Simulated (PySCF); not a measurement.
Species: Cu(AsH3)Ph, C₆H₈AsCu (singlet state).
Bonds: Cu1–As2, Cu1–C6, C6–C7, C6–C11, C7–C8, C8–C9, C9–C10, C10–C11. Hydrogens: H3, H4, H5 on As2; H12 on C7; H13 on C8; H14 on C9; H15 on C10; H16 on C11.

Method: PBE0-D3(BJ)/def2-SVP geometry optimisation, gas phase in PySCF 2.14.0.

**Question.** How far are the bound atoms from Cu1?

**Answer.** 2 atoms: C6 1.909 Å, As2 2.322 Å. The nearest atom not counted as bound is C7, at 2.91 Å (others tie with it).

**Question.** What is the shape at Cu1?

**Answer.** Linear: angle 178.7°.

**Question.** What are the other bond lengths?

**Answer.** As2–H3, As2–H4, As2–H5 1.512 Å; C6–C7, C6–C11 1.408 Å; C7–C8, C10–C11 1.396 Å; C7–H12, C11–H16 1.096 Å; C8–C9, C9–C10 1.394 Å; C8–H13, C10–H15 1.094 Å; C9–H14 1.093 Å.

**Question.** Give some angles away from the centre.

**Answer.** Cu1–C6–C7 121.8°, C7–C6–C11 116.1°, C6–C7–C8 122.3°, C7–C8–C9 120.1°, C8–C9–C10 119.2°.

**Question.** What are the rotational constants (commonest isotopes, rigid rotor)?

**Answer.** A = 5438, B = 368.2, C = 346.1 MHz: a near-prolate asymmetric top.

Point group: near Cs, missed by 0.11 Å at most; the miss may be what the optimiser left on a soft mode. Charge 0, singlet. Whether it is a minimum is left open (no frequencies).

Timing: the PBE0-D3(BJ)/def2-SVP geometry optimisation behind this (16 atoms in its input) took 4.3 min of wall time on one thread of Arm Neoverse V1, with a peak memory of 0.91 GiB. The host was shared with other jobs, which can slow a run.
